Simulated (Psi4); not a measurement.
Cl₆In₂, singlet, at a GFN2-xTB geometry (such geometries of metal compounds can be far from the true shape) (core potentials on In).

The Psi4 input:
```
memory 2 GB

molecule {
0 1
In    1.79213589   -0.01152494   -0.00829581
In   -1.79213589    0.01152494    0.00829581
Cl    0.01119462    1.74632090   -0.00771055
Cl    2.77807937   -0.00877940    2.04497948
Cl    2.75891222   -0.02682813   -2.07061025
Cl   -0.01119462   -1.74632090    0.00771055
Cl   -2.75891222    0.02682813    2.07061025
Cl   -2.77807937    0.00877940   -2.04497948
}

set {
  basis def2-sv(p)
}

energy('m06-l')
print_variables()
```

**Question.** What does this run give for the dipole moment, nuclear repulsion energy, total energy?

**Answer.** 
```json
{
 "dipole_moment": "0.00 D",
 "nuclear_repulsion_energy": "1383.9799 Eh",
 "total_energy": "-3141.271852 Ha"
}
```

**Question.** Roughly what does it cost on one core?

**Answer.** roughly 30 core-seconds.
